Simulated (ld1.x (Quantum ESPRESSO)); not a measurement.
Cl (Z = 17): PAW pseudisation with LDA (PZ), fully relativistic reference atom.

Input for ld1.x (Quantum ESPRESSO) 7.5:

```
&input
   title='Cl', zed=17., rel=2, dft='PZ', iswitch=3,
   config='[Ne] 3s1 3p6 3d-2', rel_dist='average',
   nld=5, rlderiv=1.40, eminld=-4.0, emaxld=5.0, deld=0.02
 /
 &inputp
   pseudotype=3, lpaw=.true., tm=.true., lloc=2,
   nlcc=.true., new_core_ps=.true., rcore=0.70,
   which_augfun='PSQ', rmatch_augfun=0.90,
   file_pseudopw='Cl.UPF', file_wfcaegen='ae.wfc', file_wfcncgen='nc.wfc', file_beta='beta', file_chi='chi', file_wfcusgen='us.wfc'
 /
5
3S  1  0   1.00   0.00  1.10  1.30  0.0
3S  1  0   0.00   3.40  1.10  1.30  0.0
3P  2  1   6.00   0.00  1.00  1.05  0.0
3P  2  1   0.00   2.25  1.00  1.05  0.0
3D  3  2  -2.00   0.15  1.30  1.30  0.0
 &test
   configts(1)='3s1 3p6'
 /
```

Command:

```bash
ld1.x < Cl.in > Cl.out
```

Resulting log (shortened: banner, matrices, multipoles, cross overlaps and the repeated all-electron block are left out):

```
Program LD1 v.7.5
     --------------------------- All-electron run ----------------------------

     Cl
     dirac relativistic calculation

     atomic number is 17.00
     dft =PZ   lsd =0 sic =0 latt =0  beta=0.20 tr2=1.0E-14
     Exchange-correlation= PZ
                           (   1   1   0   0   0   0   0)
     mesh =1157 r(mesh) = 101.16842 a.u. xmin = -7.00 dx = 0.01250
     1 Ry =  13.60569312 eV, c = 137.03599908

     n l j   nl                  e(Ry)          e(Ha)          e(eV)
     Spin orbit split results
     1 0 0.5 1S 1( 2.00)      -201.6048      -100.8024     -2742.9725
     2 0 0.5 2S 1( 2.00)       -18.5959        -9.2980      -253.0106
     2 1 0.5 2P 1( 2.00)       -14.2600        -7.1300      -194.0171
     2 1 1.5 2P 1( 4.00)       -14.1356        -7.0678      -192.3241
     3 0 0.5 3S 1( 1.00)        -1.5688        -0.7844       -21.3445
     3 1 0.5 3P 1( 2.00)        -0.6854        -0.3427        -9.3254
     3 1 1.5 3P 1( 4.00)        -0.6758        -0.3379        -9.1947
     Averaged results
     1 0     1S 1( 2.00)      -201.6048      -100.8024     -2742.9725
     2 0     2S 1( 2.00)       -18.5959        -9.2980      -253.0106
     2 1     2P 1( 6.00)       -14.1770        -7.0885      -192.8884
     3 0     3S 1( 1.00)        -1.5688        -0.7844       -21.3445
     3 1     3P 1( 6.00)        -0.6790        -0.3395        -9.2382

     final scf error:  7.6E-15 reached in  30 iterations

     Etot =    -919.348632 Ry,    -459.674316 Ha,  -12508.375365 eV

     Ekin =     923.406139 Ry,     461.703069 Ha,   12563.580551 eV
     Encl =   -2194.836184 Ry,   -1097.418092 Ha,  -29862.267578 eV
     Eh   =     405.422238 Ry,     202.711119 Ha,    5516.050553 eV
     Exc  =     -53.340825 Ry,     -26.670412 Ha,    -725.738890 eV

     normalization and overlap integrals

     s(1S/1S) =  1.000000  <r> =   0.0912  <r2> =    0.0112  r(max) =   0.0596
     s(2S/2S) =  1.000000  <r> =   0.4458  <r2> =    0.2363  r(max) =   0.3649
     s(2P/2P) =  1.000000  <r> =   0.4061  <r2> =    0.2057  r(max) =   0.2987
     s(2P/2P) =  1.000000  <r> =   0.4084  <r2> =    0.2080  r(max) =   0.3025
     s(3S/3S) =  1.000000  <r> =   1.5259  <r2> =    2.7138  r(max) =   1.2735
     s(3P/3P) =  1.000000  <r> =   1.8121  <r2> =    3.9579  r(max) =   1.4075
     s(3P/3P) =  1.000000  <r> =   1.8223  <r2> =    4.0032  r(max) =   1.4075

     ------------------------ End of All-electron run ------------------------

     --------------------- Generating PAW atomic setup --------------------

      Generating local pot.: lloc=2, j= 1.50, matching radius rcloc =   1.3000

      Generating local pot.: lloc=2, j= 2.50, matching radius rcloc =   1.3000

      Computing core charge for nlcc:

       r > 0.71 : true rho core
      Core charge pseudized with two Bessel functions
      Integrated core pseudo-charge :   6.34

     Fully relativistic calculation: |psi|^2

     Wfc 3S LC norm =  0.99990702 SC norm =  0.00008430 missing  0.00000868
     Speed at rcutus      1.317 a.u.,  v/c =  0.009612,  (v/c)^2 =  0.00009239

     Wfc 3P LC norm =  0.99993159 SC norm =  0.00006791 missing  0.00000049
     Speed at rcutus      1.570 a.u.,  v/c =  0.011458,  (v/c)^2 =  0.00013129

     Wfc 3P LC norm =  0.99993224 SC norm =  0.00005330 missing  0.00001446
     Speed at rcutus      1.559 a.u.,  v/c =  0.011379,  (v/c)^2 =  0.00012949
      Wfc-us  3S rcutus= 1.306  Estimated cut-off energy=    26.28 Ry
      Wfc-us  3S rcutus= 1.306  Estimated cut-off energy=    36.85 Ry
      Wfc-us  3P rcutus= 1.043  Estimated cut-off energy=    64.94 Ry
      Wfc-us  3P rcutus= 1.043  Estimated cut-off energy=    64.86 Ry
      Wfc-us  3P rcutus= 1.043  Estimated cut-off energy=    68.87 Ry
      Wfc-us  3P rcutus= 1.043  Estimated cut-off energy=    68.76 Ry

     Required augmentation: PSQ   radius:    0.900000

     Q pseudized with Bessel functions
     Expected ecutrho=     338.2251 due to l1=  1   l2=  1

     Estimated PAW energy =  -75.600285 Ryd

     ------------------- End of pseudopotential generation -------------------

     Computing logarithmic derivative in   1.39872
     Computing logarithmic derivative in   1.39872
     Computing the partial wave expansion
     R is outside the sphere for l=    0 j= 0.50
     R is outside the sphere for l=    0 j= 0.50
     R is outside the sphere for l=    1 j= 0.50
     R is outside the sphere for l=    1 j= 0.50
     R is outside the sphere for l=    1 j= 1.50
     R is outside the sphere for l=    1 j= 1.50
       no projector for channel:   2
       no projector for channel:   2

     ---------------------- Testing the pseudopotential ----------------------

     Cl
     dirac relativistic calculation

     atomic number is 17.00   valence charge is  7.00
     dft = SLA  PZ   NOGX NOGC   lsd =0 sic =0 latt =0  beta=0.20 tr2=1.0E-14
     mesh =1157 r(mesh) = 101.16842 xmin = -7.00 dx = 0.01250

     n l  j  nl             e AE (Ry)       e PS (Ry)    De AE-PS (Ry)
     1 0 0.5 3S   1( 1.00)       -1.56880       -1.56881        0.00002
     2 1 0.5 3P   1( 2.00)       -0.68541       -0.68539       -0.00001
     2 1 1.5 3P   1( 4.00)       -0.67580       -0.67581        0.00002

     eps = 7.1E-18  iter =  4

     Etot =    -919.348632 Ry,    -459.674316 Ha,  -12508.375365 eV
     Etotps =   -75.600321 Ry,     -37.800161 Ha,   -1028.594768 eV

     Ekin =      37.741773 Ry,      18.870887 Ha,     513.502982 eV
     Encl =     -85.092228 Ry,     -42.546114 Ha,   -1157.738746 eV
     Ehrt =      25.090984 Ry,      12.545492 Ha,     341.380224 eV
     Ecxc =     -53.340849 Ry,     -26.670425 Ha,    -725.739228 eV
     (Ecc =     -16.976194 Ry,      -8.488097 Ha,    -230.972886 eV)

     ---------------------- End of pseudopotential test ----------------------
```

Generation and configuration tests took about 1.2 s on one core of a shared server CPU.

Transferability test of the new file with ld1.x, input:

```
&input
   title='Cl', zed=17., rel=2, dft='PZ', iswitch=2,
   config='[Ne] 3s1 3p6 3d-2', rel_dist='average'
 /
 &test
   file_pseudo='Cl.UPF', nconf=8,
   configts(1)='3s1 3p6',
   configts(2)='3s2 3p5',
   configts(3)='3s2 3p4',
   configts(4)='3s2 3p3',
   configts(5)='3s1 3p5',
   configts(6)='3s2 3p1',
   configts(7)='3s2 3p4.5',
   configts(8)='3s2 3p5.3'
 /
```

```bash
ld1.x < Cl.test.in > Cl.test.out
```

Pseudopotential blocks of its output, shortened (energy terms left out):

```
     ---------------------- Testing the pseudopotential ----------------------

     n l  j  nl             e AE (Ry)       e PS (Ry)    De AE-PS (Ry)
     1 0 0.5 3S   1( 1.00)       -1.56880       -1.56881        0.00002
     2 1 0.5 3P   1( 2.00)       -0.68541       -0.68539       -0.00001
     2 1 1.5 3P   1( 4.00)       -0.67580       -0.67581        0.00002

     eps = 7.1E-18  iter =  4

     Etot =    -919.348632 Ry,    -459.674316 Ha,  -12508.375365 eV
     Etotps =   -75.600321 Ry,     -37.800161 Ha,   -1028.594768 eV

     ---------------------- End of pseudopotential test ----------------------

          ---------------------- Testing the pseudopotential ----------------------

     n l  j  nl             e AE (Ry)       e PS (Ry)    De AE-PS (Ry)
     1 0 0.5 3S   1( 2.00)       -1.52088       -1.52085       -0.00003
     2 1 0.5 3P   1( 1.67)       -0.64600       -0.64596       -0.00004
     2 1 1.5 3P   1( 3.33)       -0.63668       -0.63668       -0.00000

     eps = 2.3E-16  iter =  6

     Etot =    -920.234134 Ry,    -460.117067 Ha,  -12520.423223 eV
     Etotps =   -76.485821 Ry,     -38.242910 Ha,   -1040.642604 eV
     dEtot_ae =      -0.885501 Ry
     dEtot_ps =      -0.885500 Ry,   Delta E=      -0.000002 Ry

     ---------------------- End of pseudopotential test ----------------------

          ---------------------- Testing the pseudopotential ----------------------

     n l  j  nl             e AE (Ry)       e PS (Ry)    De AE-PS (Ry)
     1 0 0.5 3S   1( 2.00)       -2.35635       -2.35652        0.00016
     2 1 0.5 3P   1( 1.33)       -1.44113       -1.44126        0.00012
     2 1 1.5 3P   1( 2.67)       -1.43040       -1.43056        0.00015

     eps = 2.5E-15  iter =  6

     Etot =    -919.207208 Ry,    -459.603604 Ha,  -12506.451184 eV
     Etotps =   -75.458856 Ry,     -37.729428 Ha,   -1026.670041 eV
     dEtot_ae =       0.141425 Ry
     dEtot_ps =       0.141465 Ry,   Delta E=      -0.000040 Ry

     ---------------------- End of pseudopotential test ----------------------

          ---------------------- Testing the pseudopotential ----------------------

     n l  j  nl             e AE (Ry)       e PS (Ry)    De AE-PS (Ry)
     1 0 0.5 3S   1( 2.00)       -3.29766       -3.29858        0.00093
     2 1 0.5 3P   1( 1.00)       -2.34269       -2.34352        0.00083
     2 1 1.5 3P   1( 2.00)       -2.33045       -2.33131        0.00086

     eps = 1.4E-15  iter =  9

     Etot =    -917.330924 Ry,    -458.665462 Ha,  -12480.923044 eV
     Etotps =   -73.582140 Ry,     -36.791070 Ha,   -1001.136010 eV
     dEtot_ae =       2.017708 Ry
     dEtot_ps =       2.018181 Ry,   Delta E=      -0.000473 Ry

     ---------------------- End of pseudopotential test ----------------------

          ---------------------- Testing the pseudopotential ----------------------

     n l  j  nl             e AE (Ry)       e PS (Ry)    De AE-PS (Ry)
     1 0 0.5 3S   1( 1.00)       -2.40315       -2.40339        0.00024
     2 1 0.5 3P   1( 1.67)       -1.48167       -1.48184        0.00017
     2 1 1.5 3P   1( 3.33)       -1.47070       -1.47090        0.00020

     eps = 3.8E-16  iter =  6

     Etot =    -918.281597 Ry,    -459.140799 Ha,  -12493.857616 eV
     Etotps =   -74.533214 Ry,     -37.266607 Ha,   -1014.076038 eV
     dEtot_ae =       1.067035 Ry
     dEtot_ps =       1.067107 Ry,   Delta E=      -0.000072 Ry

     ---------------------- End of pseudopotential test ----------------------

          ---------------------- Testing the pseudopotential ----------------------

     n l  j  nl             e AE (Ry)       e PS (Ry)    De AE-PS (Ry)
     1 0 0.5 3S   1( 2.00)       -5.42375       -5.43032        0.00657  !
     2 1 0.5 3P   1( 0.33)       -4.39722       -4.40341        0.00619  !
     2 1 1.5 3P   1( 0.67)       -4.38166       -4.38785        0.00619  !

     eps = 4.5E-16  iter =  7

     Etot =    -910.659698 Ry,    -455.329849 Ha,  -12390.156394 eV
     Etotps =   -66.905065 Ry,     -33.452533 Ha,    -910.289783 eV
     dEtot_ae =       8.688934 Ry
     dEtot_ps =       8.695256 Ry,   Delta E=      -0.006322 Ry

     ---------------------- End of pseudopotential test ----------------------

          ---------------------- Testing the pseudopotential ----------------------

     n l  j  nl             e AE (Ry)       e PS (Ry)    De AE-PS (Ry)
     1 0 0.5 3S   1( 2.00)       -1.92360       -1.92362        0.00002
     2 1 0.5 3P   1( 1.50)       -1.02865       -1.02865        0.00000
     2 1 1.5 3P   1( 3.00)       -1.01864       -1.01867        0.00003

     eps = 2.9E-17  iter =  6

     Etot =    -919.820033 Ry,    -459.910017 Ha,  -12514.789103 eV
     Etotps =   -76.071719 Ry,     -38.035859 Ha,   -1035.008462 eV
     dEtot_ae =      -0.471401 Ry
     dEtot_ps =      -0.471398 Ry,   Delta E=      -0.000003 Ry

     ---------------------- End of pseudopotential test ----------------------

          ---------------------- Testing the pseudopotential ----------------------

     n l  j  nl             e AE (Ry)       e PS (Ry)    De AE-PS (Ry)
     1 0 0.5 3S   1( 2.00)       -1.29606       -1.29603       -0.00003
     2 1 0.5 3P   1( 1.77)       -0.43287       -0.43284       -0.00004
     2 1 1.5 3P   1( 3.53)       -0.42396       -0.42395       -0.00001

     eps = 1.4E-16  iter =  6

     Etot =    -920.393803 Ry,    -460.196901 Ha,  -12522.595635 eV
     Etotps =   -76.645483 Ry,     -38.322742 Ha,   -1042.814925 eV
     dEtot_ae =      -1.045171 Ry
     dEtot_ps =      -1.045162 Ry,   Delta E=      -0.000008 Ry

     ---------------------- End of pseudopotential test ----------------------
```
